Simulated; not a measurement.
Compare A (`B1C[SiH2][SiH2]O1`) with its isomer B (`O[SiH]1B[SiH2]C1`).

Isolated molecules relaxed with PBE0-D4/def2-TZVP; ΔE leaves out vibrations. CBS: MP2 limit from def2 TZ/QZ plus the TZ coupled-cluster correction, frozen cores. Functionals use def2-TZVPP. B3LYP here is the variant with VWN-RPA as its local correlation; programs differ in this. One conformer a species, not always the lowest. Close contacts that the SMILES don't draw, and that count in the energies: H···B 1.32 Å in `O[SiH]1B[SiH2]C1`.

A:

```xyz
12

B     1.365   -0.741   -0.043
C     0.023   -1.073   -0.814
Si   -1.367    0.029   -0.165
Si    0.163    1.434    0.914
O     1.473    0.399    0.687
H     2.332   -1.453   -0.091
H     0.206   -0.820   -1.869
H    -0.208   -2.141   -0.809
H    -2.260   -0.690    0.784
H    -2.202    0.652   -1.225
H     0.468    2.734    0.260
H     0.008    1.670    2.372
```

B:

Z-matrix (Å, degrees):
```
Si
B 1 1.883
Si 1 2.570 2 51.1
O 1 1.631 2 136.1 3 -168.5
C 1 1.853 2 99.1 3 -8.4
H 1 1.800 2 41.8 3 -95.5
H 2 1.187 1 137.8 3 -168.2
H 3 1.489 1 118.9 2 101.5
H 3 1.490 1 131.8 2 -91.4
H 4 0.961 1 118.2 2 152.2
H 5 1.092 1 113.2 2 121.1
H 5 1.091 1 118.8 2 -109.0
```

(1) Which isomer does CCSD(T)/CBS put lower? Give the gap. (Estimate.)

(2) Give E(B) − E(A) in kJ/mol with MP2/def2-TZVPP, CCSD/def2-TZVPP, B3LYP, HF/def2-TZVPP, B2PLYP, B3LYP-D4, PBE0-D4. (An estimate is asked.)

Largest T1 diagnostic: 0.014.

## Answers

(1) The calculation gave: A, by 190.1 kJ/mol.

(2) The program gave: MP2/def2-TZVPP 182.8, CCSD/def2-TZVPP 202.5, B3LYP 202.0, HF/def2-TZVPP 263.6, B2PLYP 198.5, B3LYP-D4 203.4, PBE0-D4 175.0. None reverses the order clearly.

From PBE to PBE0 (25 % exact exchange), in def2-TZVPP and without D4, E(B) − E(A) moves by +13.5 kJ/mol. In def2-TZVPP, CCSD(T) changes the Hartree–Fock value by −71.7 kJ/mol (the triples alone add −10.7 kJ/mol) and MP2 changes it by −80.7 kJ/mol.

Wall times of runs on species here (12 atoms): PBE0-D4/def2-TZVPP single point (2 runs), 2.5 to 3 s each; B3LYP-D4/def2-TZVPP single point (2 runs), 4 to 5 s each; PBE0-D4/def2-TZVP relaxation (2 runs), 28 to 29 s each; PBE0-D4/def2-TZVP vibrational analysis, 2 min; CCSD(T)/def2-TZVPP single point (2 runs), 98 s to 2.5 min each. They ran on 4 threads of AMD EPYC 9R14 or Arm Neoverse V2. The hosts were shared, and the program was a development build.
